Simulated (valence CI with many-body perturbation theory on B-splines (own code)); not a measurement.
Forbidden lines of Lr XC

Computed by configuration interaction combined with many-body perturbation theory (CI+MBPT): four valence electrons over a frozen Dirac-Fock core [Ne], a basis of 11 s, 11 p, 9 d, 7 f, 5 g, 2 h, 1 i functions for each j, with the one-electron correlation potential Σ1, the two-electron term Σ2, the three-electron term Σ3, Breit, model QED; selected CI, second order for the rest (own B-spline code, finite nucleus).

No measured spectrum was set against this ion. As an estimate, large intervals hold to a few tenths of a per cent, small ones and those within an open d or f shell to about a per cent.

Lines 1 to 22 of 22 in falling wavelength, among levels below 4969.5 eV, chosen from the decays that carry over 1 % of a level's rate. Wavelengths and rates use the calculated energies. Electric multipoles are in the length gauge, E1 and E2 with the static RPA response of the core. Weak lines are less certain than strong ones. Lines between different terms over intervals too small for the method are left out, as are lines whose strength nearly cancels.

Levels are named by their leading jj configuration (3d3/2^4 stands for four electrons in 3d with j = 3/2), which in mixed levels can hold well under half, so a name can repeat and another be missing. Letters in brackets count levels of one name in rising energy.

| λ vac (Å) | Upper | Lower | Type | A (s⁻¹) | Branch % |
| --- | --- | --- | --- | --- | --- |
| 6.870 | (3s 3p1/2 3p3/2 3d5/2) J=4 [a] | (3s 3p1/2^2 3d5/2) J=3 | M1 | 2.90e+10 | 9.4 |
| 6.776 | (3s 3p1/2 3p3/2 3d3/2) J=0 | (3s 3p1/2^2 3d3/2) J=1 | M1 | 2.98e+10 | 6.9 |
| 6.765 | (3s 3p1/2 3p3/2 3d3/2) J=1 [a] | (3s 3p1/2^2 3d3/2) J=1 | M1 | 2.81e+10 | 1.8 |
| 6.742 | (3s 3p1/2 3p3/2 3d5/2) J=5 | (3s 3p1/2^2 3d5/2) J=3 | E2 | 3.01e+09 | 5.7 |
| 6.690 | (3s^2 3p3/2 3d5/2) J=4 | (3s^2 3p1/2 3d5/2) J=3 | M1 | 2.77e+10 | 46.6 |
| 6.690 | (3s^2 3p3/2 3d5/2) J=4 | (3s^2 3p1/2 3d5/2) J=3 | E2 | 1.29e+09 | 2.2 |
| 6.679 | (3s 3p1/2 3p3/2 3d3/2) J=4 | (3s 3p1/2^2 3d3/2) J=2 | E2 | 3.36e+09 | 1.8 |
| 6.675 | (3s^2 3p3/2 3d5/2) J=4 | (3s^2 3p1/2 3d5/2) J=2 | E2 | 2.38e+09 | 4.0 |
| 6.645 | (3s^2 3p1/2 3p3/2) J=1 | (3s^2 3p1/2^2) J=0 | M1 | 3.63e+10 | 100.0 |
| 6.615 | (3s^2 3p3/2 3d5/2) J=2 | (3s^2 3p1/2 3d5/2) J=2 | M1 | 2.16e+10 | 1.5 |
| 6.601 | (3s^2 3p1/2 3p3/2) J=2 | (3s^2 3p1/2^2) J=0 | E2 | 3.20e+09 | 100.0 |
| 6.596 | (3s^2 3p3/2^2) J=2 | (3s^2 3p1/2 3p3/2) J=2 | M1 | 2.77e+10 | 18.4 |
| 6.596 | (3s^2 3p3/2^2) J=2 | (3s^2 3p1/2 3p3/2) J=2 | E2 | 5.64e+09 | 3.7 |
| 6.552 | (3s^2 3p3/2^2) J=2 | (3s^2 3p1/2 3p3/2) J=1 | M1 | 2.78e+10 | 18.4 |
| 6.552 | (3s^2 3p3/2^2) J=2 | (3s^2 3p1/2 3p3/2) J=1 | E2 | 2.45e+09 | 1.6 |
| 6.489 | (3s^2 3p3/2^2) J=0 | (3s^2 3p1/2 3p3/2) J=2 | E2 | 8.56e+09 | 7.1 |
| 6.457 | (3s^2 3p3/2 3d5/2) J=1 | (3s^2 3p1/2 3d5/2) J=2 | M1 | 2.83e+10 | 1.1 |
| 6.447 | (3s^2 3p3/2^2) J=0 | (3s^2 3p1/2 3p3/2) J=1 | M1 | 5.76e+10 | 47.9 |
| 4.965 | (3s 3p1/2 3p3/2 3d3/2) J=4 | (3s^2 3p1/2 3p3/2) J=2 | E2 | 8.89e+09 | 4.8 |
| 4.940 | (3s 3p1/2 3d3/2^2) J=3 | (3s^2 3p1/2 3d3/2) J=2 | E2 | 1.44e+10 | 1.2 |
| 4.922 | (3s 3p1/2^2 3d3/2) J=2 | (3s^2 3p1/2^2) J=0 | E2 | 1.13e+10 | 7.9 |
| 4.238 | (3s 3p1/2^2 3d5/2) J=2 | (3s^2 3p1/2^2) J=0 | E2 | 4.09e+10 | 2.3 |

Cost: the calculation behind this needed 2.9 min of wall time on one thread of Arm Neoverse V2. The host was shared with other jobs.
